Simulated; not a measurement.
The gradient vanishes at this geometry of WF4.

```xyz
5

W      0.0001    -0.0001     0.0005
F      1.8405     0.0733    -0.3565
F      0.1050     1.8471     0.3122
F     -1.8459    -0.0829    -0.3238
F     -0.0996    -1.8375     0.3675
```
Charge 0, spin multiplicity 3.

Minimum or saddle, according to PBE/def2-TZVP with def2 ECPs, unrestricted?

Minimum. Harmonic wavenumbers (cm⁻¹): 79, 85, 138, 191, 283, 498, 643, 668, 689. At this level the state lies 46.5 kJ/mol above the end found at multiplicity 1. At this point <S²> = 2.01. Spin–orbit coupling is left out, which matters for heavy atoms.
